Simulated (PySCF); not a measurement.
# Atomic charges by several schemes

Cu(C2H4)Cl, C2H4ClCu (singlet state).
Geometry (PBE0-D3(BJ)/def2-SVP, Å), atoms numbered from 1 in this order:
```
atom  x, y, z in Å
Cu1   -0.0079    0.0077   -1.2333
C2    -0.3867    0.5609    0.6998
C3     0.3930   -0.5660    0.6887
H4     0.0562    1.5572    0.8030
H5    -1.4750    0.4987    0.8064
H6    -0.0487   -1.5635    0.7856
H7     1.4825   -0.5050    0.7827
Cl8   -0.0134    0.0100   -3.3328
```

Density: PBE0/pcSseg-1 (pcSseg-2 on Cu) (PySCF); schemes: Mulliken, IAO, Hirshfeld and ESP-fitted. Geometry: PBE0-D3(BJ)/def2-SVP; no solvent, vibrations or thermal averaging.

Task: Give the atomic charges in each scheme.

Result: In e; atoms taken as equivalent share a row and are averaged (×n: the atom named and its like, n in all):

```
       atom                     environment  Mulliken     IAO  Hirshfeld  ESP-fitted
        Cu1     copper bonded to 2 C and Cl    +0.205  +0.724     +0.313      +0.309
      C2/C3  carbon bonded to C, Cu and 2 H    -0.212  -0.365     -0.085      -0.249
H4/H5/H6/H7                  hydrogen on C2    +0.170  +0.173     +0.067      +0.163
        Cl8           chlorine bonded to Cu    -0.461  -0.684     -0.412      -0.464
```

Mean size of the charges over all atoms: IAO 0.354 e, ESP-fitted 0.241 e, Mulliken 0.221 e, Hirshfeld 0.145 e. Each set sums to the total charge, 0, to within 0.001 e. The Hirshfeld scheme weights the molecular density at each point by an atom's share of the summed free-atom densities.

Some averages cover members that differ in this geometry: C2/C3, ESP-fitted -0.265 to -0.233 e.

Lowest charge. All schemes agree: Mulliken Cl8 (-0.461); IAO Cl8 (-0.684); Hirshfeld Cl8 (-0.412); ESP-fitted Cl8 (-0.464).

Highest charge. All schemes agree: Mulliken Cu1 (+0.205); IAO Cu1 (+0.724); Hirshfeld Cu1 (+0.313); ESP-fitted Cu1 (+0.309).

Task: How many electrons does the Mulliken scheme count on C3?

Result: Its own charge is -0.212 e, so Z − q = 6.212.

Task: Sum the charges by element, for elements with more than one atom.

Result: 
```tsv
element	atoms	Mulliken	IAO	Hirshfeld	ESP-fitted
C	2	-0.423	-0.730	-0.169	-0.498
H	4	+0.680	+0.690	+0.269	+0.653
```

The PBE0/pcSseg-1 Cu:pcSseg-2 NMR shielding run behind this (8 atoms in its input) took 13 s (wall time) on one thread (processor not recorded).
